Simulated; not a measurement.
## One arrangement of a pair

The pair of N2 (SMILES N#N, atoms 1–2) and C3H4N2 (SMILES c1c[nH]cn1, atoms 3–11), both closed shells, in one local arrangement (a lower one may exist), relaxed at PBE0-D4/def2-TZVP:

```csv
atom,x (Å),y (Å),z (Å)
N1,0.0550,0.1521,-2.7341
N2,0.4346,-0.8631,-2.6217
C3,0.8981,-0.6731,0.8011
C4,-0.4593,-0.8194,0.7571
N5,-0.9427,0.4293,0.4778
C6,0.1225,1.2599,0.3653
N7,1.2488,0.6255,0.5565
H8,1.6395,-1.4325,0.9946
H9,-1.1042,-1.6711,0.8938
H10,-1.9088,0.6813,0.3672
H11,0.0164,2.3110,0.1425
```

Program: an electronic-structure code. Basis: def2-TZVPPD, with def2-QZVPPD for the basis limit. Cores are frozen in the correlated methods. B3LYP uses VWN-RPA correlation. Extrapolation: Hartree–Fock as exp(−7.88 √X), correlation as X^−2.97. Interaction energies count from these two fragments, frozen as in the pair, with the counterpoise correction; negative means bound.

Question: What is the interaction energy by CCSD(T) at an estimated basis limit (MP2 extrapolated from triple and quadruple zeta, plus CCSD(T) − MP2 in triple zeta)? (To be estimated.)

Answer: The calculation gives: -1.60 kcal/mol. Hartree–Fock alone gives 0.90 kcal/mol at the basis limit, so without correlation the pair would not bind at this distance. It counts from the two fragments frozen as in the pair.

The same quantity by other methods in triple zeta, and each one's difference from that estimate:
| method | E_int (kcal/mol) | difference |
| --- | --- | --- |
| PBE-D4 | -1.76 | -0.16 |
| revPBE-D4 | -1.22 | 0.37 |
| BLYP-D4 | -1.42 | 0.17 |
| r2SCAN-D4 | -1.74 | -0.15 |
| B97M-V | -1.75 | -0.15 |
| PBE0-D4 | -1.60 | 0.00 |
| B3LYP-D4 | -1.54 | 0.05 |
| HSE06-D4 | -1.58 | 0.02 |
| wB97X-V | -1.66 | -0.06 |
| wB97M-V | -1.60 | 0.00 |
| B2PLYP | -0.54 | 1.06 |
| HF | 0.90 | 2.49 |
| MP2 | -1.97 | -0.37 |
| CCSD | -1.00 | 0.60 |
| CCSD(T) | -1.39 | 0.21 |
Differences are method less estimate.

Question: Which atoms make the shortest contact between the fragments?

Answer: N1 and C6, 3.29 Å apart.

Basis-set superposition shift (counterpoise-corrected less uncorrected): CCSD(T) 0.67; MP2 0.69; HF 0.08; PBE0-D4 0.09; wB97M-V 0.12 kcal/mol.

T1 diagnostic: at most 0.014.

For scale, one of the runs: CCSD(T)/def2-TZVPPD, 327 basis functions (an equivalent command: `dft run in.yaml --threads 2 --backend cuda`). Time: 15 s of wall clock on 2 CPU threads and a share of one NVIDIA H100; the host was shared. Peak host memory: 0.85 GiB.
